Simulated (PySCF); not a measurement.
The same groups moved round the core (furan fluoro+boryl). Gas-phase values, no solvent. One relaxed conformer stands for each flexible species; it need not be the lowest. Strings in code marks are SMILES.

Level of theory: M06-2X/def2-TZVP // B3LYP-D3(BJ)/def2-SVP run with PySCF. Excitations are Tamm–Dancoff values on a coarser integration grid. The basis has no diffuse functions, so Rydberg states are missing or too high.

```csv
species,HOMO–LUMO gap (eV),S1 oscillator strength,LUMO (eV),S1–T1 gap (TDA) (eV)
`c1c(B)occ1F`,6.99,0.445,-1.37,1.93
`Bc1ccc(F)o1`,7.11,0.508,-1.15,1.96
`Bc1ccoc1F`,7.37,0.125,-0.84,1.52
`Bc1coc(F)c1`,7.15,0.081,-1.03,1.53
`c1(c(F)coc1)B`,7.28,0.048,-1.02,1.32
`Bc1occc1F`,7.26,0.513,-1.18,2.04
```
